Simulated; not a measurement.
Reactions of `C[B-]1(F)OC(C(F)(F)F)=CC(C(F)(F)F)=[O+]1`.

Computed with an electronic-structure code on PBE0-D4/def2-TZVP structures; ΔE is electronic, products minus reactants. CBS: MP2 limit from def2 TZ/QZ plus the TZ coupled-cluster correction, frozen cores. This one scheme is used for every species. Functionals use def2-TZVPP. B3LYP here is the variant with VWN-RPA as its local correlation; programs differ in this. def2 core potentials past Kr. For Ga, In outer-core shells are correlated without core-valence functions, which leaves a few kJ/mol of doubt a bond. Scalar relativity is left out up to krypton. Each species was taken in one conformer, which may not be the lowest.

```tsv
reaction	B3LYP-D4 (kJ/mol)	RPA@PBE/def2-TZVPP (kJ/mol)
`C[B-]1(F)OC(C(F)(F)F)=CC(C(F)(F)F)=[O+]1` + `[OH][In]([F])[F]` → `FC(F)(F)C1=CC(C(F)(F)F)=[O+][In-]([F])([F])[O]1` + `CB(O)F`	-110	-104
`C[B-]1(F)OC(C(F)(F)F)=CC(C(F)(F)F)=[O+]1` + `[OH][Ga]([F])[Cl]` → `FC(F)(F)C1=CC(C(F)(F)F)=[O+][Ga-]([F])([Cl])[O]1` + `CB(O)F`	-113	-105
`C[B-]1(F)OC(C(F)(F)F)=CC(C(F)(F)F)=[O+]1` + H₂O → `C[B-]1(O)OC(C(F)(F)F)=CC(C(F)(F)F)=[O+]1` + H–F	48	46
`C[B-]1(F)OC(C(F)(F)F)=CC(C(F)(F)F)=[O+]1` + HCl → `C[B-]1(Cl)OC(C(F)(F)F)=CC(C(F)(F)F)=[O+]1` + H–F	56	58
```

(1) Give the CCSD(T)/CBS values in the same order. (Best estimate.)

Largest T1 diagnostic: 0.018, for `[OH][In]([F])[F]`.

Results:

(1) Computed: -115, -107, 45, 47 kJ/mol.

Wall-clock times of runs on species here (2 to 21 atoms): PBE0-D4/def2-TZVPP single point (11 runs), 0.15 to 18 s each on 2 to 11 threads, plus one NVIDIA H100 GPU for 5 of the runs; CCSD(T)/def2-TZVPP single point (11 runs), 0.25 s to 2.1 min each on 2 to 11 threads, plus one NVIDIA H100 GPU for 5 of the runs. They ran on AMD EPYC 7R13 or Arm Neoverse V1 (where recorded). Some hosts were shared, and the program was a development build.
